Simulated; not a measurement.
Values are calculated unless marked as measured or tabulated.
Question: The mean radii <r> (bohr) of the occupied orbitals of an atom or ion are listed with their occupations. Level of theory: Dirac Kohn-Sham, PBE, spin-unpolarised, spherical densities, point nucleus (a radial shooting solver on a logarithmic mesh with Libxc functionals).

orbital  occ.      <r>
1s1/2       2  0.01119
2s1/2       2  0.04609
2p1/2       2  0.03659
2p3/2       4  0.04864
3s1/2       2   0.1211
3p1/2       2   0.1129
3p3/2       4   0.1344
3d3/2       4   0.1151
3d5/2       6   0.1211
4s1/2       2   0.2607
4p1/2       2   0.2574
4p3/2       4   0.2977
4d3/2       4   0.2904
4d5/2       6   0.3016
4f5/2       6   0.2826
4f7/2       8   0.2879
5s1/2       2   0.5247
5p1/2       2   0.5387
5p3/2       4   0.6217
5d3/2       4   0.6717
5d5/2       6   0.6988
6s1/2       2    1.125
6p1/2       2    1.228
6p3/2       4    1.459
5f5/2       6   0.8994
5f7/2       7   0.9233
7s1/2       1    2.523

Name the element and its charge. Open shells, if any, fill j = l - 1/2 first.

Answer: Z = 104, rutherfordium, charge +4: Rf4+ in [Rn] 5f13 7s1. The 1s radius gives Z: for a bare nucleus <r> = (2 gamma + 1)/(2Z) with gamma = sqrt(1 - (Z/c)^2), 0.01107 bohr for Z = 104, and screening makes it slightly larger (0.01119 here). The occupations add up to 100, and the charge is Z minus that.

The run behind this took 0.21 s (wall time) on one thread (processor not recorded).
